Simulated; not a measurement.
Isolated molecules relaxed with PBE0-D4/def2-TZVP; ΔE leaves out vibrations. CCSD(T)/CBS is the MP2 limit (def2-TZVPP, def2-QZVPP) plus CCSD(T) − MP2 in def2-TZVPP, frozen cores. This one scheme is used for every species. Functionals use def2-TZVPP. Scalar relativity is left out up to krypton. One conformer a species, not always the lowest.

Reaction (ligand exchange at a Zn–O bond): `[SiH3][O][ZnH]` + `C[SiH2]O` → `C[SiH2][O][ZnH]` + `O[SiH3]`

`[SiH3][O][ZnH]`:

Cartesian coordinates in Å:
```
Si 0.134 1.126 -0.192
O 0.274 -0.484 -0.257
Zn -0.168 -2.105 0.276
H -1.291 1.559 -0.302
H 0.893 1.747 -1.312
H 0.670 1.670 1.090
H -0.513 -3.512 0.697
```

`C[SiH2]O`:

Z-matrix (Å, degrees):
```
C
Si 1 1.863
H 1 1.093 2 111.0
H 1 1.094 2 110.2 3 119.8
H 1 1.093 2 111.5 3 -120.7
O 2 1.652 1 112.6 3 57.7
H 2 1.492 1 108.9 3 -179.5
H 2 1.483 1 110.6 3 -59.4
H 6 0.957 2 117.7 1 68.6
```

`C[SiH2][O][ZnH]`:

Cartesian coordinates in Å:
```
C 0.315 0.924 -1.487
Si 0.563 -0.294 -0.099
O -0.709 -0.272 0.909
Zn -1.435 -0.889 2.393
H 1.171 0.909 -2.166
H -0.581 0.681 -2.063
H 0.206 1.940 -1.099
H 1.822 0.046 0.634
H 0.752 -1.661 -0.676
H -2.104 -1.382 3.654
```

`O[SiH3]`:

```xyz
6

O     0.686    0.314    1.036
Si   -0.197    0.075   -0.335
H     0.907   -0.453    1.565
H     0.510   -0.816   -1.295
H    -0.384    1.415   -0.936
H    -1.522   -0.535   -0.036
```

Q: Is it downhill or uphill in electronic energy at CCSD(T)/CBS, and by how much? (Estimate.)

A: the program gave: Nearly level: ΔE = 0.00 eV.

Q: What do these levels give: B97M-V, PBE-QIDH, PBE, BHLYP, CCSD/def2-SVP, HF/def2-QZVPP? (Best estimate.)

A: The calculation gave: B97M-V 0.00, PBE-QIDH 0.00, PBE 0.00, BHLYP 0.01, CCSD/def2-SVP 0.00, HF/def2-QZVPP 0.02 eV.

Largest T1 diagnostic among the species: 0.016.

Leaving LDA and LC-ωPBE aside and taking each functional with its dispersion term where it has one, the values, not all of them listed here, spread over 0.01 eV, from revPBE-D4 to BHLYP-D4.

Wall times of runs on species here (6 to 10 atoms): revPBE-D4/def2-TZVPP single point (4 runs), 0.8 to 3.1 s each on 2 to 4 threads; BHLYP-D4/def2-TZVPP single point (4 runs), 1 to 6.5 s each on 2 to 4 threads; B97M-V/def2-TZVPP single point (4 runs), 2.9 to 19 s each on 2 to 4 threads; PBE0-D4/def2-TZVP vibrational analysis (4 runs), 22 s to 2.3 min each on 2 to 4 threads, plus one NVIDIA H100 GPU for one of the runs. The processor was AMD EPYC 7R13 (where recorded). Some hosts and some GPUs were shared, and the program was a development build.
